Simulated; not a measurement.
The gradient vanishes at this geometry of NiH2 (point group C2v).

```xyz
3

Ni    -0.0011     0.0388    -1.0011
H      0.7765    -0.0210     0.4999
H     -0.7754    -0.0177     0.5013
```
Charge 0, spin multiplicity 5.

### Question
Is this stationary point a minimum or a saddle point for r2SCANh/def2-TZVP, unrestricted as run? Give the evidence from the Hessian.

### Answer
Minimum. Harmonic wavenumbers (cm⁻¹): 638, 1245, 1282. At this level the state lies 67.8 kcal/mol above the end found at multiplicity 3. At this point <S²> = 6.01.
